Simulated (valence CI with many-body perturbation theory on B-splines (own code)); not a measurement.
Values are calculated unless marked as measured or tabulated.
# Sensitivity of CI+MBPT for Mc LXXXIV

Level of theory: relativistic CI+MBPT: four valence electrons over a frozen Dirac-Fock core [Ar] 3d10, a basis of 6 s, 6 p, 5 d, 3 f, 1 g functions for each j, with the one-electron correlation potential Σ1, the two-electron term Σ2, the three-electron term Σ3, Breit, model QED; selected CI, second order for the rest, scaled by the run's own slope (own B-spline code, finite nucleus).

No measured spectrum was set against this ion. As an estimate, large intervals hold to a few tenths of a per cent, small ones and those within an open d or f shell to about a per cent. The start configuration was taken from a lighter ion of the sequence.

The reference run has the lowest level (4s^2 4p1/2^2) J=0 and an ionisation energy of 8305.16 eV. Its largest variational space holds 9999 state functions.

Levels are named by their leading jj configuration (3d3/2^4 stands for four electrons in 3d with j = 3/2), which in mixed levels can hold well under half, so a name can repeat and another be missing.

Changed runs:
A. QED terms on → off
B. correlating orbitals by l 3 3 3 2 1 → 2 1 4 3 1; highest l in the core sums 6 → 3
C. hole-hole ladder in Σ2 on → off
D. Davidson tolerance 2e-05 → 0.03 (bad on purpose)

Excitation energies of the reference run in cm⁻¹, and shifts in cm⁻¹:

```
                 Level  Reference       A      B      C     D
(4s^2 4p1/2 4p3/2) J=1    8988770    +333  +1203   -218     0
(4s^2 4p1/2 4p3/2) J=2    9044420    +360  +1405   -194     0
(4s 4p1/2^2 4p3/2) J=2   10743800  +51879  +1098   -176     0
(4s 4p1/2^2 4p3/2) J=1   10944800  +50305  +1038   -112     0
(4s^2 4p1/2 4d3/2) J=2   11462600  +19480    +51   -258     0
(4s^2 4p1/2 4d3/2) J=1   11756800  +21017    +52   -126  +0.2
(4s^2 4p1/2 4d5/2) J=2   13181900  +16603   +999   -248  +0.1
(4s^2 4p1/2 4d5/2) J=3   13204100  +16430  +1105   -222     0
(4s 4p1/2^2 4d3/2) J=1   13237100  +71123   -120   -201     0
(4s 4p1/2^2 4d3/2) J=2   13302000  +71008   +143   -162     0
(4s 4p1/2^2 4d5/2) J=3   14918900  +67634  +1038   -210     0
(4s 4p1/2^2 4d5/2) J=2   15039100  +67907  +1290   -143     0
Ionisation energy (eV)    8305.16   +2.10  +0.71  -0.06     0
```

Time and hardware: 5 timed runs behind this needed 15 to 19 s of wall time each (median 19 s), on one thread of Intel Xeon 6975P-C (Granite Rapids). The hosts were shared, so the times are rough.
